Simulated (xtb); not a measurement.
HBr, singlet, at the geometry of the source list.

Here is a job for xtb.
```
$ xtb mol.xyz --gfn 2 --chrg 0 --uhf 0 --json

# file mol.xyz
2

Br     0.70040000     0.00000000     0.00000000
H     -0.70040000     0.00000000     0.00000000
```

Question: What does this run give for the total energy, partial charges in atom order, dipole moment, HOMO-LUMO gap?

Answer: 
| Quantity | Result |
|---|---|
| total energy | -4.5887 Eh |
| partial charges in atom order | Br1 -0.27, H2 0.27 |
| dipole moment | 2.56 D |
| HOMO-LUMO gap | 7.08 eV |
